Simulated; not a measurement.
A made-up structure of C3H5B, closed shell:

```
9
angstrom
B -0.5161 0.8486 -2.0746
C -0.0486 0.9630 -0.8416
C 0.5584 0.2781 0.0440
C -0.4336 -0.5725 0.4936
H 1.5730 -0.2613 -0.2470
H 0.9231 1.1120 0.8230
H -0.7539 -1.4176 -0.2616
H 0.1035 -0.9487 1.2354
H -1.4057 -0.0015 0.8289
```

It is relaxed with PBE-D4/def2-SVP and then PBE0-D4/def2-TZVP. Atoms count as bonded within 1.22 times the sum of their covalent radii (H–H: 0.88 Å). The end point is not checked to be a true minimum.

Task: Does its bonding change? (A judgement: the text doesn't fix the answer.)

Result: By the calculation: No: no bond forms or breaks.

Where it ends: The first stage lowers the energy by 2.95 eV in 7 steps. It ends as C₃H₅B ([B][C][CH2][CH3]):
B1  (-0.387, 1.163, -2.424)
C2  (0.010, 1.117, -1.080)
C3  (0.527, 0.297, -0.013)
C4  (-0.437, -0.676, 0.652)
H5  (1.469, -0.190, -0.299)
H6  (0.862, 1.058, 0.723)
H7  (-0.731, -1.451, -0.057)
H8  (0.028, -1.156, 1.517)
H9  (-1.341, -0.162, 0.981)
(Å)

Labels in which every atom is bracketed show which atoms are joined, not bond orders.

For scale, one of the runs: PBE0-D4/def2-TZVP relaxation, 154 basis functions, launched by `dft run in.yaml --threads 2 --pin off --events-out ev --progress --plain --max-ram 4352MiB`. Hardware: 2 CPU threads of an Arm Neoverse V1, shared host. Wall time about 32 s.
